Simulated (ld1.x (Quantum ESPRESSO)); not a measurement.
**Cd TM semilocal: all-electron and pseudo phase curves**

cadmium, norm-conserving Troullier–Martins (semilocal form), made with ld1.x (Quantum ESPRESSO) 7.5 (LDA (PZ), scalar-relativistic). Core [Kr], reference 4d10 5s1.75 5p0 (charge +0.25). Waves: 5p (bound, empty): rc 3.05 bohr; 4d (bound): rc 1.95 bohr; 5s (bound): rc 1.65 bohr. Local part: the s channel. Core correction: Bessel-smoothed model core inside 1.05 bohr.

The phase is arctan(r·u′/u) with u = r·R(r), unwrapped; energies in Ry, scanned from -3 to 5 Ry. A pole is an energy at which the radial function vanishes at the test radius. The pseudo phase is shifted by a multiple of π to meet the all-electron one at the reference energy, and phase errors are pseudo minus all-electron; the curves can meet again beyond the range given. Levels narrower than the energy grid can be missing from the lists of poles.

Q: For each channel, where are the poles, and over which energies does the pseudopotential scatter like the atom?

A:

```csv
channel,radius (bohr),reference energy (Ry),"poles, all-electron","poles, pseudo",unbroken range about the reference energy with phases within 0.05 rad,phase error 1 Ry above the reference energy (rad)
s,3.31,-0.57,"0.07, 4.91","0.05, 2.00",below 0.8,-0.015
p,3.31,-0.20,0.92,"0.89, 4.87",below 1.9,-0.007
d,3.31,-1.03,"-0.99, 2.51","-0.99, 2.62",below 0.6,+0.004
```

Phases in the d channel:

| E (Ry) | all-electron | pseudo |
| --- | --- | --- |
| -3.00 | 1.395 | 1.395 |
| -2.52 | 1.379 | 1.379 |
| -2.04 | 1.355 | 1.355 |
| -1.56 | 1.314 | 1.314 |
| -1.08 | 0.673 | 0.675 |
| -0.60 | -1.844 | -1.843 |
| -0.12 | -1.970 | -1.967 |
| 0.36 | -2.259 | -2.243 |
| 0.84 | -3.394 | -3.308 |
| 1.32 | -4.332 | -4.298 |
| 1.80 | -4.572 | -4.554 |
| 2.28 | -4.677 | -4.662 |
| 2.76 | -4.746 | -4.730 |
| 3.24 | -4.808 | -4.787 |
| 3.72 | -4.886 | -4.851 |
| 4.20 | -5.030 | -4.948 |
| 4.68 | -5.542 | -5.182 |

Timing: the run behind this took 2.1 s of wall time on one thread (processor not recorded).
